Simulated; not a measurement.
Calculated with an electronic-structure code (gas phase, PBE0-D4/def2-TZVP geometries, no zero-point term in ΔE). CCSD(T)/CBS adds triple-zeta CCSD(T) − MP2 to the extrapolated MP2 energy (def2 sets, frozen cores). Functionals use def2-TZVPP. Elements past krypton have def2 core potentials. For Ge, Te outer-core shells are correlated without core-valence functions, which leaves a few kJ/mol of doubt a bond. Scalar relativity is left out up to krypton. One conformer a species, not always the lowest.

Consider the formal exchange of groups at a Ge–C bond: `[CH3][GeH2][CH2]Cl` + `O=C[TeH]` → `[CH3][GeH2][TeH]` + `O=CCCl`.

```tsv
species	PBE energy (Eh)
`[CH3][GeH2][CH2]Cl`	-2617.04862
`O=C[TeH]`	-382.45198
`[CH3][GeH2][TeH]`	-2386.39096
`O=CCCl`	-613.13308
```

**Question.** Work out ΔE.

**Answer.** ΔE = (-2386.39096) + (-613.13308) − (-2617.04862) − (-382.45198) = -0.02344 Eh = -61.5 kJ/mol. CCSD(T)/CBS gives -74.7 kJ/mol.

Largest T1 diagnostic among the species: 0.016.

In def2-TZVPP, CCSD(T) changes the Hartree–Fock value by +30.5 kJ/mol (the triples alone add +6.0 kJ/mol) and MP2 changes it by +28.9 kJ/mol. From PBE to PBE0 (25 % exact exchange), in def2-TZVPP and without D4, ΔE moves by −15.4 kJ/mol.

Wall times of runs on species here (5 to 11 atoms): PBE0-D4/def2-TZVPP single point (4 runs), 1.2 to 5.5 s each; CCSD(T)/def2-TZVPP single point (4 runs), 22 s to 3.2 min each. They ran on 2 to 4 threads of Arm Neoverse V1 or Arm Neoverse V2. The hosts were shared with other jobs. The program was a development build.
